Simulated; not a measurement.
Rh+, 44 electrons, occupied as [Kr] 4d7.5 5s0.5 (fractional occupations, a model configuration). Method: Dirac Kohn-Sham, SOGGA, spin-unpolarised, spherical densities, finite nucleus; open shells fill j = l - 1/2 first; Fermi nuclear charge, rms radius 4.4945 fm; computed with a radial shooting solver on a logarithmic mesh with Libxc functionals.

Normalised radial functions P(r) = r R(r) (large component), r in bohr:

```
   r/bohr * 4s1/2 (the largest magnitude, 1.17, reaches the edge; | marks zero)
 0.001112                             |*
 0.001285                             |*
 0.001484                             |*
 0.001713                             | *
 0.001979                             | *
 0.002285                             | *
 0.002639                             | *
 0.003048                             | *
  0.00352                             |  *
 0.004065                             |  *
 0.004695                             |  *
 0.005422                             |   *
 0.006262                             |   *
 0.007232                             |    *
 0.008352                             |    *
 0.009646                             |    *
  0.01105                             |     *
  0.01276                             |     *
  0.01474                             |     *
  0.01702                             |     *
  0.01966                             |     *
   0.0227                             |    *
  0.02622                             |   *
  0.03028                             |  *
  0.03497                             | *
  0.04039                             *
  0.04664                           * |
  0.05387                         *   |
  0.06221                       *     |
  0.07185                     *       |
  0.08297                    *        |
  0.09583                   *         |
   0.1107                    *        |
   0.1278                      *      |
   0.1476                         *   |
   0.1705                             |*
   0.1969                             |     *
   0.2274                             |          *
   0.2626                             |             *
   0.3032                             |              *
   0.3502                             |            *
   0.4045                             |       *
   0.4671                             *
   0.5394                    *        |
    0.623            *                |
   0.7195     *                       |
   0.8309  *                          |
   0.9596  *                          |
    1.099     *                       |
     1.27          *                  |
    1.466               *             |
    1.693                    *        |
    1.956                        *    |
    2.259                          *  |
    2.609                            *|
    3.013                             *
    3.479                             *
    4.018                             *
     4.64                             *
    5.359                             *
    6.189                             *
    7.148                             *
    8.255                             *
    9.533                             *
```

4s1/2: eigenvalue -91.843 eV, 3 radial nodes at r = 0.0412, 0.165, 0.466 bohr, <r> = 0.980 bohr, 90 % of the charge inside 1.43 bohr.

The calculation behind this took 0.1 s of wall time on one thread (processor not recorded).
